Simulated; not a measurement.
Coulomb parameter of the 6d shell of neutral lawrencium in the model configuration [Rn] 5f14 6d0.5 7s1.5 7p1, as a second difference U = [E(n + 0.5) + E(n - 0.5) - 2 E(n)] / (0.5)^2 with all orbitals relaxed. "Bare": the charge of the atom changes with n. "Screened": the 7s shell takes up the change at fixed total charge, which measures U(6d,6d) + U(7s,7s) - 2 U(6d,7s). Calculated with a radial shooting solver on a logarithmic mesh with Libxc functionals: scalar-relativistic Kohn-Sham, PBE, spin-unpolarised, spherical densities, finite nucleus; Fermi nuclear charge, rms radius 5.95 fm (estimated from 0.836 A^(1/3) + 0.57 fm).

| case | configuration | E - E(n) (eV) |
|---|---|---|
| start | [Rn] 5f14 6d0.5 7s1.5 7p1 | 0.000 |
| bare +0.5 | [Rn] 5f14 6d1 7s1.5 7p1 | -0.703 |
| bare -0.5 | [Rn] 5f14 7s1.5 7p1 | 2.183 |
| screened +0.5 | [Rn] 5f14 6d1 7s1 7p1 | 1.828 |
| screened -0.5 | [Rn] 5f14 7s2 7p1 | -1.800 |

U(bare) = 5.920 eV, U(screened by 7s) = 0.114 eV, against the Slater integral F0(6d,6d) = 8.472 eV with frozen orbitals. The step up makes a negative ion, whose loosely bound charge lowers the bare value.

Run times: 5 timed runs behind this took 0.19 to 0.22 s of wall time each (median 0.2 s), on one thread (processor not recorded).
